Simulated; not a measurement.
Species: Eu II. Configuration: [Xe] 4f7 6s1. Method: Dirac Kohn-Sham, XLYP, spin-unpolarised, spherical densities, point nucleus; open shells fill j = l - 1/2 first; computed with a radial shooting solver on a logarithmic mesh with Libxc functionals.

Unscreened Slater integrals over Kohn-Sham orbitals (eV). Large and small components are both included.

| integral | value |
|---|---|
| F0(4f7/2,4f7/2) | 26.404 |
| F2(4f7/2,4f7/2) | 12.039 |
| F4(4f7/2,4f7/2) | 7.4610 |
| F6(4f7/2,4f7/2) | 5.3425 |
| F0(4f7/2,6s1/2) | 8.2458 |
| G3(4f7/2,6s1/2) | 0.36876 |
| F0(4f7/2,4f5/2) | 26.638 |
| F2(4f7/2,4f5/2) | 12.163 |
| F4(4f7/2,4f5/2) | 7.5409 |
| G2(4f7/2,4f5/2) | 12.140 |
| G4(4f7/2,4f5/2) | 7.5270 |
| G6(4f7/2,4f5/2) | 5.3907 |
| F0(4f7/2,5p3/2) | 17.428 |
| F2(4f7/2,5p3/2) | 6.1638 |
| G2(4f7/2,5p3/2) | 3.5531 |
| G4(4f7/2,5p3/2) | 2.6542 |
| F0(6s1/2,6s1/2) | 6.3683 |
| F0(6s1/2,4f5/2) | 8.2569 |
| G3(6s1/2,4f5/2) | 0.35466 |
| F0(6s1/2,5p3/2) | 7.8914 |
| G1(6s1/2,5p3/2) | 0.67286 |
| F0(4f5/2,4f5/2) | 26.876 |
| F2(4f5/2,4f5/2) | 12.291 |
| F4(4f5/2,4f5/2) | 7.6236 |
| F0(4f5/2,5p3/2) | 17.503 |
| F2(4f5/2,5p3/2) | 6.1299 |
| G2(4f5/2,5p3/2) | 3.4794 |
| G4(4f5/2,5p3/2) | 2.6089 |
| F0(5p3/2,5p3/2) | 14.763 |
| F2(5p3/2,5p3/2) | 7.9094 |

The calculation behind this took 0.16 s on one thread (processor not recorded).
